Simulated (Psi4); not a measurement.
Psi4 was given this input:
```
memory 2 GB

molecule {
1 1
  N    -0.00000000   -0.00000000   -0.43539476
  N     0.00000000    0.00000000    0.64482984
  H    -0.00000000   -0.00000000   -1.46604558
}

set basis def2-tzvp
set freeze_core true

energy('ccsd')
print_variables()
```

Question: Predict the MP2 correlation energy from CCSD/def2-TZVP (Psi4).

Answer: -0.3687 Eh

Question: Predict the total energy from CCSD/def2-TZVP.

Answer: -109.5543 Eh

Question: What nuclear repulsion energy does CCSD/def2-TZVP give?

Answer: 29.3529 Eh

Question: Predict the coupled-cluster correlation energy (without the perturbative part) from CCSD/def2-TZVP.

Answer: -0.3713 Eh

Question: Give the number of basis functions at the level CCSD/def2-TZVP.

Answer: 68
